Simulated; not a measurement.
Reactions of C2H7BOSi (`C=C(O)B[SiH3]`).

Calculated with an electronic-structure code (gas phase, PBE0-D4/def2-TZVP geometries, no zero-point term in ΔE). CBS: MP2 limit from def2 TZ/QZ plus the TZ coupled-cluster correction, frozen cores. This one scheme is used for every species. DFT in def2-TZVPP. For Se outer-core shells are correlated without core-valence functions, which leaves a few kJ/mol of doubt a bond. Scalar relativity is left out up to krypton. One conformer a species, not always the lowest.

```tsv
reaction	PBE-D4 (kJ/mol)
`C=C(O)B[SiH3]` → `CC1B[SiH2]O1`	-49
`C=C(O)B[SiH3]` + H₂Se → `C=C([SeH])B[SiH3]` + H₂O	-10
`C=C(O)B[SiH3]` → `COB1C[SiH2]1`	-82
`C=C(O)B[SiH3]` + `OCOC[SiH3]` → `[SiH3]BOC[SiH3]` + `C=C(O)CO`	-131
`C=C(O)B[SiH3]` + H–F → `C=C(F)B[SiH3]` + H₂O	17
`C=C(O)B[SiH3]` + HCl → `C=C(O)BCl` + SiH₄	-103
`C=C(O)B[SiH3]` + `OC(O)O` → `OC(O)(O)[SiH3]` + `BC(=C)O`	26
`C=C(O)B[SiH3]` + `F[SiH2]C[SiH3]` → `BC(=C)O` + `F[SiH]([SiH3])C[SiH3]`	-11
`C=C(O)B[SiH3]` + `CCB(O)O` → `CCB(O)O[SiH3]` + `BC(=C)O`	-76
`C=C(O)B[SiH3]` + H–F → `C=C(O)BF` + SiH₄	-144
```

(1) Give the CCSD(T)/CBS values in the same order. (Estimate.)

Largest T1 diagnostic: 0.015, for `[SiH3]BOC[SiH3]`.

Answers

(1) Computed: -66, -25, -76, -137, 14, -110, 18, -9, -102, -153 kJ/mol.

Wall times of runs on species here: CCSD(T)/def2-TZVPP single point (22 runs), 0.25 s to 18 min each. They ran on 2 to 4 threads of various AMD EPYC, Arm Neoverse and Intel Xeon processors (where recorded), plus one NVIDIA H100 GPU for 2 of the runs. Some shared hosts and GPUs; development build.
